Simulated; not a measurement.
The numbers below are computed, except where a source is named.
Q: Orbital eigenvalues (eV) of the nobelium ion No3+, [Rn] 5f13, of relativity; Dirac values are averaged over j with weights 2j + 1. Spin-unpolarised spherical Kohn-Sham, PBE, point nucleus unless stated (finite: rms radius 5.8989 fm), a radial shooting solver on a logarithmic mesh with Libxc functionals. A level marked "c x" has the speed of light scaled by that factor and shares open shells by 2j + 1; other Dirac levels either fill j = l - 1/2 first or share by 2j + 1.

| shell | non-rel. |
|---|---|
| 4s | -1546.6 |
| 4p | -1392.9 |
| 4d | -1104.8 |
| 4f | -701.14 |
| 5s | -358.33 |
| 5p | -294.84 |
| 5d | -181.56 |
| 6s | -68.025 |
| 6p | -50.262 |
| 5f | -45.881 |
| 6d (empty) | -24.902 |
| 7s (empty) | -21.000 |

Give the values at the level "Dirac, c x 3".

A: 
shell       Dirac, c x 3  change of magnitude (%)
4s               -1587.9                    +2.67
4p               -1409.9                    +1.22
4d               -1104.5                    -0.02
4f               -695.73                    -0.77
5s               -369.44                    +3.10
5p               -299.00                    +1.41
5d               -181.22                    -0.19
6s               -69.803                    +2.61
6p               -50.680                    +0.83
5f               -44.813                    -2.33
6d (empty)       -24.732                    -0.68
7s (empty)       -21.303                    +1.44

Of two timed runs behind this, the shorter needed 0.2 s of wall time and the longer 0.31 s, on one thread (processor not recorded).
